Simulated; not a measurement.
Fr+, 86 electrons, occupied as [Rn].

All-electron calculation, Dirac Kohn-Sham, BLYP, spin-unpolarised, spherical densities, point nucleus. Program: a radial shooting solver on a logarithmic mesh with Libxc functionals.

Energy parts (eV):
total: -662047.50
kinetic: 790036.51
electron-nucleus: -1690734.81
Hartree: 250463.17
exchange-correlation: -11812.37

Orbitals (lengths in bohr, moments of r in powers of bohr; r(90%) holds 90 % of the orbital's charge):
orbital	occ.	eigenvalue (eV)	r(90%)	<r>
1s1/2	2	-101225.4	0.0272	0.01479
2s1/2	2	-18502.82	0.0968	0.06144
2p1/2	2	-17805.33	0.0843	0.05010
2p3/2	4	-14894.33	0.0969	0.05966
3s1/2	2	-4566.575	0.236	0.1598
3p1/2	2	-4251.000	0.227	0.1506
3p3/2	4	-3590.457	0.251	0.1679
3d3/2	4	-3082.001	0.226	0.1453
3d5/2	6	-2944.420	0.233	0.1505
4s1/2	2	-1108.081	0.502	0.3499
4p1/2	2	-968.6415	0.507	0.3495
4p3/2	4	-801.5128	0.557	0.3850
4d3/2	4	-576.9444	0.572	0.3850
4d5/2	6	-545.8701	0.588	0.3960
4f5/2	6	-252.2650	0.618	0.3945
4f7/2	8	-244.6456	0.626	0.4002
5s1/2	2	-225.8494	1.06	0.7503
5p1/2	2	-174.6893	1.13	0.7891
5p3/2	4	-138.8289	1.25	0.8720
5d3/2	4	-65.2474	1.50	1.017
5d5/2	6	-60.2802	1.55	1.050
6s1/2	2	-33.3672	2.53	1.763
6p1/2	2	-20.6070	2.99	2.047
6p3/2	4	-15.9849	3.43	2.334

The highest occupied level is 6p3/2 at -15.985 eV. Summed over all electrons, <r^2> = 65.67 bohr^2, which gives a Langevin (diamagnetic) susceptibility term of -52 x 10^-6 cm^3/mol. The density falls to 0.001 e/bohr^3 at r = 4.24 bohr.

The run behind this took 0.18 s on one thread (processor not recorded).
